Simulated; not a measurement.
Two isomers of C3H7B2F: A = `BBC(F)C=C`, B = `B/C=C(/B)CF`.

Calculated with an electronic-structure code (gas phase, PBE0-D4/def2-TZVP geometries, no zero-point term in ΔE). CCSD(T)/CBS is the MP2 limit (def2-TZVPP, def2-QZVPP) plus CCSD(T) − MP2 in def2-TZVPP, frozen cores. DFT in def2-TZVPP. B3LYP here is the variant with VWN-RPA as its local correlation; programs differ in this. One conformer a species, not always the lowest. Close contacts that the SMILES don't draw, and that count in the energies: F···B 1.81 Å in `B/C=C(/B)CF`.

Task: Which is lower in electronic energy at CCSD(T)/CBS, and by how much? (Best estimate.)

Result: Computed: B, by 15.2 kcal/mol.

Task: Give E(B) − E(A) in kcal/mol with B3LYP, r2SCAN-D4, B2PLYP, CCSD(T)/def2-TZVPP, HF/def2-TZVPP, B3LYP-D4, PBE-D4. (An estimate is asked.)

Result: the program gave: B3LYP -14.6, r2SCAN-D4 -15.4, B2PLYP -15.7, CCSD(T)/def2-TZVPP -15.6, HF/def2-TZVPP -13.8, B3LYP-D4 -14.9, PBE-D4 -14.5. None reverses the order clearly.

Largest T1 diagnostic: 0.013.

In def2-TZVPP, CCSD(T) changes the Hartree–Fock value by −1.8 kcal/mol (the triples alone add −0.8 kcal/mol) and MP2 changes it by −3.2 kcal/mol.

Wall-clock times of runs on species here (13 atoms): PBE-D4/def2-TZVPP single point (2 runs), 1.4 to 3.1 s each; CCSD(T)/def2-TZVPP single point (2 runs), 87 s to 5.2 min each. They ran on 4 threads of AMD EPYC 9R45 or Arm Neoverse V1. The hosts were shared with other jobs. The program was a development build.
